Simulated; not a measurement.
Calculated with an electronic-structure code (gas phase, PBE0-D4/def2-TZVP geometries, no zero-point term in ΔE). CBS: MP2 limit from def2 TZ/QZ plus the TZ coupled-cluster correction, frozen cores. DFT in def2-TZVPP. B3LYP here is the variant with VWN-RPA as its local correlation; programs differ in this. One conformer a species, not always the lowest.

Reaction (formal exchange of groups at the Si–Al bond): `[NH2][AlH][SiH](F)[SiH3]` + `N=CC=O` → `O=C[SiH](F)[SiH3]` + `N=[CH][AlH][NH2]`

CCSD(T)/CBS gives +25.4 kJ/mol.

Another level gave +26.5 kJ/mol. Which?
A. HF/def2-TZVPP
B. PBE/def2-TZVPP
C. B3LYP-D4/def2-TZVPP
D. r2SCAN-D4/def2-TZVPP

C. B3LYP-D4 26.5, PBE 39.1, HF/def2-TZVPP 22.4, r2SCAN-D4 33.6 kJ/mol.

Largest T1 diagnostic among the species: 0.015.

CCSD(T)/CBS has its own doubt, a few kJ/mol and more with outer-core shells, so smaller differences from it don't rank the levels.

Wall times of runs on species here: PBE0-D4/def2-TZVP vibrational analysis (2 runs), 49 to 90 s each. They ran on 2 threads of Arm Neoverse V2. Shared hosts; development build.
